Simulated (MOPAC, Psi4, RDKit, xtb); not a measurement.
Internal rotation in SMILES CCc1ccc(O)s1. Scanned: dihedral C1–C2–C3–S8; all other coordinates were relaxed at GFN2-xTB. Points at φ and −φ are mirror images. Heavy atoms are numbered in the order of the SMILES CCc1ccc(O)s1, hydrogens after them in the order of the atoms that carry them; the mirror image has the same energies with the sign of each dihedral reversed.

Methods: UFF // GFN2-xTB (RDKit); AM1, restricted, heats of formation // GFN2-xTB (MOPAC); GFN1-xTB // GFN2-xTB (xtb); PBE-D3(BJ)/def2-SVP // GFN2-xTB (Psi4).

Energies relative to the lowest point of each profile, in kJ/mol; the last columns give the difference from PBE-D3(BJ):

```
φ / °   UFF  AM1  GFN1-xTB  PBE-D3(BJ)/def2-SVP  UFF − PBE-D3(BJ)/def2-SVP  AM1 − PBE-D3(BJ)/def2-SVP  GFN1-xTB − PBE-D3(BJ)/def2-SVP
-----  ----  ---  --------  -------------------  -------------------------  -------------------------  ------------------------------
-165   11.0  1.4       4.0                  1.6                        9.3                       -0.2                             2.4
-150    8.4  1.1       3.9                  3.0                        5.4                       -1.9                             0.8
-135    5.0  0.6       3.3                  4.1                        0.9                       -3.5                            -0.7
-120    1.8  0.0       2.4                  4.1                       -2.3                       -4.0                            -1.6
-105    0.0  0.0       1.4                  3.1                       -3.1                       -3.1                            -1.7
-90     0.0  0.3       0.6                  1.6                       -1.6                       -1.4                            -1.1
-75     1.6  0.6       0.0                  0.4                        1.2                        0.2                            -0.4
-60     4.1  0.7       0.2                  0.0                        4.1                        0.7                             0.2
-45     6.8  0.7       1.0                  0.7                        6.1                        0.0                             0.3
-30     9.2  0.8       2.2                  2.5                        6.7                       -1.6                            -0.3
-15    10.6  0.9       3.0                  4.3                        6.2                       -3.4                            -1.3
0      11.0  1.0       3.3                  5.2                        5.8                       -4.2                            -1.9
15     10.6  0.9       3.0                  4.3                        6.2                       -3.4                            -1.3
30      9.2  0.8       2.2                  2.5                        6.7                       -1.6                            -0.3
45      6.8  0.7       1.0                  0.7                        6.1                        0.0                             0.3
60      4.1  0.7       0.2                  0.0                        4.1                        0.7                             0.2
75      1.6  0.6       0.0                  0.4                        1.2                        0.2                            -0.4
90      0.0  0.3       0.6                  1.6                       -1.6                       -1.4                            -1.1
105     0.0  0.0       1.4                  3.1                       -3.1                       -3.1                            -1.7
120     1.8  0.0       2.4                  4.1                       -2.3                       -4.0                            -1.6
135     5.0  0.6       3.3                  4.1                        0.9                       -3.5                            -0.7
150     8.4  1.1       3.9                  3.0                        5.4                       -1.9                             0.8
165    11.0  1.4       4.0                  1.6                        9.3                       -0.2                             2.4
180    11.9  1.4       4.0                  0.9                       11.0                        0.5                             3.1
```

UFF is furthest from PBE-D3(BJ)/def2-SVP at 180 (11.0 kJ/mol, above); its mean absolute difference over the points is 4.6 kJ/mol.

AM1 is furthest from PBE-D3(BJ)/def2-SVP at 0 (-4.2 kJ/mol, below); its mean absolute difference over the points is 1.9 kJ/mol.

GFN1-xTB is furthest from PBE-D3(BJ)/def2-SVP at 180 (3.1 kJ/mol, above); its mean absolute difference over the points is 1.1 kJ/mol.
